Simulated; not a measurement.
`FC(Cl)=C=C[SiH3]` + `C=NC=N` → `C=N/C=N/[SiH3]` + `C=C=C(F)Cl`  (ligand exchange at the Si–C bond)

Gas-phase electronic energies from the program, PBE0-D4/def2-TZVP geometries. CCSD(T)/CBS is the MP2 limit (def2-TZVPP, def2-QZVPP) plus CCSD(T) − MP2 in def2-TZVPP, frozen cores. Functionals use def2-TZVPP. Each species was taken in one conformer, which may not be the lowest.

`FC(Cl)=C=C[SiH3]`:

Cartesian coordinates in Å:
```
F 1.203 -1.321 -2.493
C 1.248 -1.295 -1.162
Cl 2.733 -1.861 -0.535
C 0.255 -0.890 -0.428
C -0.702 -0.430 0.322
Si -0.792 1.377 0.806
H -1.472 -1.118 0.674
H -2.071 1.955 0.317
H -0.762 1.490 2.288
H 0.360 2.093 0.210
```

`C=NC=N`:

```xyz
8

C    -0.150   -1.230   -0.679
N    -0.105   -0.538    0.379
C     0.118    0.841    0.209
N     0.189    1.663    1.159
H    -0.026   -0.800   -1.681
H    -0.320   -2.302   -0.609
H     0.234    1.200   -0.822
H     0.060    1.167    2.044
```

`C=N/C=N/[SiH3]`:

Z-matrix (Å, degrees):
```
Si
N 1 1.734
H 1 1.495 2 112.3
H 1 1.485 2 108.2 3 -120.6
H 1 1.484 2 108.9 3 121.0
C 2 1.261 1 123.9 3 -2.1
N 6 1.392 2 123.3 1 -175.4
H 6 1.100 2 124.7 1 0.4
C 7 1.260 6 119.3 2 -53.9
H 9 1.095 7 122.6 6 -3.2
H 9 1.089 7 119.2 6 176.7
```

`C=C=C(F)Cl`:

Cartesian coordinates in Å:
```
C -1.373 -0.069 -0.096
C -0.082 0.046 -0.017
C 1.209 0.142 0.065
F 1.870 1.276 -0.151
Cl 2.248 -1.158 0.459
H -1.863 -0.332 -1.029
H -2.009 0.096 0.770
```

```tsv
level	ΔE (kJ/mol)
PBE-D4	-28.4
B2PLYP	-34.1
r2SCAN	-32.8
CCSD(T)/def2-TZVPP	-29.4
```

(1) What does CCSD(T)/CBS give? (Estimate.)

Largest T1 diagnostic among the species: 0.015.

Answers

(1) The calculation gave: -30.8 kJ/mol. The listed levels differ from it by 2.4, -3.3, -2.0, 1.4 kJ/mol.

In def2-TZVPP, CCSD(T) changes the Hartree–Fock value by +10.0 kJ/mol (the triples alone add +1.5 kJ/mol) and MP2 changes it by +6.6 kJ/mol.

CCSD(T)/CBS has its own doubt, a few kJ/mol and more with outer-core shells, so smaller differences from it don't rank the levels.

Wall times of runs on species here (7 to 11 atoms): PBE0-D4/def2-TZVPP single point (4 runs), 1.2 to 3.8 s each on 2 to 4 threads; PBE-D4/def2-TZVPP single point (4 runs), 1 to 2.9 s each on 2 to 4 threads; MP2/def2-QZVPP single point (4 runs), 9 to 26 s each on 2 to 4 threads; PBE0-D4/def2-TZVP relaxation (4 runs), 15 to 39 s each on 2 to 4 threads; CCSD(T)/def2-TZVPP single point (4 runs), 31 s to 2.2 min each on 2 to 4 threads; PBE0-D4/def2-TZVP vibrational analysis (2 runs), 77 s to 2 min each on 2 threads. They ran on AMD EPYC 9R45 or Arm Neoverse V1 (where recorded). Some hosts were shared with other jobs. The program was a development build.
